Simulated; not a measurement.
Calculated with an electronic-structure code (gas phase, PBE0-D4/def2-TZVP geometries, no zero-point term in ΔE). CCSD(T)/CBS adds triple-zeta CCSD(T) − MP2 to the extrapolated MP2 energy (def2 sets, frozen cores). This one scheme is used for every species. Functionals use def2-TZVPP. B3LYP here is the variant with VWN-RPA as its local correlation; programs differ in this. Scalar relativity is left out up to krypton. Each species was taken in one conformer, which may not be the lowest.

`C#[C][ZnH]` + `OCF` → `FC[O][ZnH]` + acetylene  (ligand exchange at a Zn–C bond)

(1) Is it downhill or uphill in electronic energy at CCSD(T)/CBS, and by how much? (An estimate is asked.)

(2) What do these levels give: r2SCAN-D4, PBE0-D4, B2PLYP, PBE, r2SCAN, PBE0, B3LYP, HF/def2-TZVPP, HF/def2-QZVPP, SCS-MP2/def2-QZVPP, HF/CBS(def2), CCSD/CBS(def2)? (Estimate.)

Largest T1 diagnostic among the species: 0.016.

## Answers

(1) Computed: Downhill: ΔE = -18.1 kJ/mol.

(2) Computed: r2SCAN-D4 -16.2, PBE0-D4 -8.1, B2PLYP -13.9, PBE -9.5, r2SCAN -15.9, PBE0 -7.2, B3LYP -13.8, HF/def2-TZVPP -13.0, HF/def2-QZVPP -16.6, SCS-MP2/def2-QZVPP -15.8, HF/CBS(def2) -17.1, CCSD/CBS(def2) -18.7 kJ/mol.

Wall times of runs on species here (4 to 7 atoms): PBE0-D4/def2-TZVPP single point (4 runs), 0.4 to 2.3 s each on 2 to 4 threads; PBE0-D4/def2-TZVP vibrational analysis (2 runs), 6 to 24 s each on 2 threads. They ran on Arm Neoverse V1 or Intel Xeon Platinum 8488C (where recorded). Some hosts were shared with other jobs. The program was a development build.
